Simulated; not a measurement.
Results of a calculation; reference values are marked as such.
All-electron atom: the iron ion Fe23+ in [He] 2s1. Level of theory: non-relativistic Kohn-Sham, TPSS, spin-polarised, spherical densities, point nucleus; open shells are filled with parallel spins first; meta-GGA in the generalised Kohn-Sham scheme (a radial shooting solver on a logarithmic mesh with Libxc functionals).

Normalised radial functions P(r) = r R(r), r in bohr:

r,1s down,2s up
0.003444,0.8237,0.2782
0.003791,0.8985,0.3034
0.004173,0.9793,0.3306
0.004593,1.0662,0.3599
0.005056,1.1597,0.3912
0.005566,1.2597,0.4248
0.006127,1.3666,0.4606
0.006744,1.4804,0.4986
0.007423,1.6010,0.5388
0.008171,1.7285,0.5811
0.008995,1.8624,0.6253
0.009901,2.0024,0.6713
0.0109,2.1479,0.7187
0.012,2.2979,0.7671
0.01321,2.4514,0.8160
0.01454,2.6070,0.8646
0.016,2.7629,0.9123
0.01761,2.9169,0.9579
0.01939,3.0667,1.0002
0.02134,3.2094,1.0378
0.02349,3.3418,1.0691
0.02586,3.4604,1.0920
0.02846,3.5614,1.1046
0.03133,3.6407,1.1045
0.03449,3.6945,1.0892
0.03796,3.7187,1.0560
0.04146,3.7119,1.0077
0.04563,3.6700,0.9332
0.05023,3.5899,0.8336
0.05529,3.4705,0.7069
0.06086,3.3118,0.5521
0.067,3.1157,0.3687
0.07375,2.8856,0.1576
0.08118,2.6267,-0.0790
0.08936,2.3463,-0.3371
0.09836,2.0526,-0.6110
0.1083,1.7552,-0.8929
0.1192,1.4637,-1.1733
0.1312,1.1875,-1.4415
0.1444,0.9345,-1.6852
0.159,0.7113,-1.8915
0.175,0.5219,-2.0475
0.1926,0.3677,-2.1425
0.212,0.2477,-2.1709
0.2334,0.1589,-2.1298
0.2569,0.0965,-2.0205
0.2828,0.0553,-1.8506
0.3113,0.0297,-1.6330
0.3426,0.0148,-1.3855
0.3771,0.0068,-1.1272
0.4151,0.0029,-0.8767
0.457,0.0011,-0.6493
0.503,0.0004,-0.4559
0.5537,0.0001,-0.3019
0.6095,0.0000,-0.1875
0.6709,0.0000,-0.1086
0.7385,0.0000,-0.0582
0.8129,0.0000,-0.0287

1s down: eigenvalue -8469.1 eV, 0 radial nodes, <r> = 0.0586 bohr, 90 % of the charge inside 0.104 bohr. 2s up: eigenvalue -1989.5 eV, 1 radial node at r = 0.0787 bohr, <r> = 0.242 bohr, 90 % of the charge inside 0.369 bohr.

Time and hardware: the run behind this needed 0.16 s (wall time) on one thread (processor not recorded).
